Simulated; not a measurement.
Species: neutral hafnium. Configuration: [Xe] 4f14 5d2 6s2. All-electron calculation, non-relativistic Kohn-Sham, revPBE, spin-polarised, spherical densities, point nucleus; open shells are filled with parallel spins first (spin-orbit coupling, left out, can overturn this in heavy ions); relativity is left out, which matters for an element this heavy. Program: a radial shooting solver on a logarithmic mesh with Libxc functionals.

Local quantities along the radius. ELF = 1/(1 + alpha^2) is the electron localisation function; alpha = (tau - tau_W)/tau_unif compares the Pauli kinetic energy density with that of the uniform gas (summed over spins); 4 pi r^2 rho is in e/bohr; r v_xc is r times the local exchange-correlation potential of spin up (hartree bohr).

r (bohr)	ELF	alpha	4 pi r^2 rho	r v_xc
0.0009565	0.999	0.02273	2.674	-0.09406
0.001317	0.999	0.02437	4.815	-0.1148
0.001814	0.999	0.02683	8.501	-0.1422
0.002518	0.999	0.03077	14.80	-0.1787
0.003468	0.999	0.03702	24.49	-0.2240
0.004776	0.998	0.04779	38.51	-0.2792
0.006577	0.995	0.06795	56.46	-0.3432
0.009057	0.988	0.1099	75.40	-0.4114
0.01247	0.958	0.2092	89.20	-0.4746
0.01731	0.814	0.4782	91.67	-0.5210
0.02384	0.468	1.066	85.36	-0.5426
0.03284	0.332	1.419	86.72	-0.5832
0.04522	0.554	0.8970	107.8	-0.7362
0.06227	0.722	0.6198	126.9	-0.8836
0.08576	0.545	0.9146	114.6	-0.9221
0.119	0.375	1.291	102.2	-0.9575
0.1639	0.656	0.7243	115.8	-1.182
0.2258	0.612	0.7957	91.96	-1.204
0.3109	0.267	1.655	59.67	-1.075
0.4282	0.653	0.7288	70.39	-1.396
0.5897	0.663	0.7127	53.70	-1.418
0.812	0.333	1.415	24.14	-1.162
1.127	0.465	1.072	13.72	-1.149
1.552	0.592	0.8306	7.442	-1.101
2.138	0.252	1.724	2.713	-0.8809
2.944	0.244	1.760	1.258	-0.8021
4.054	0.619	0.7843	0.6999	-0.7748
5.583	0.657	0.7222	0.2199	-0.5312
7.751	0.334	1.412	0.03043	-0.4315
10.67	0.029	5.747	0.001592	-0.2173

On this mesh the ELF has minima near r = 0.033, 0.12, 0.31, 0.96, 2.5 bohr, which separate the shells, and maxima near 0.062 (0.72), 0.19 (0.71), 0.50 (0.72), 1.3 (0.60), 4.8 (0.69).

Time and hardware: the calculation behind this needed 0.31 s on one thread of Intel Xeon Platinum 8375C. The host was shared, so the time is rough.
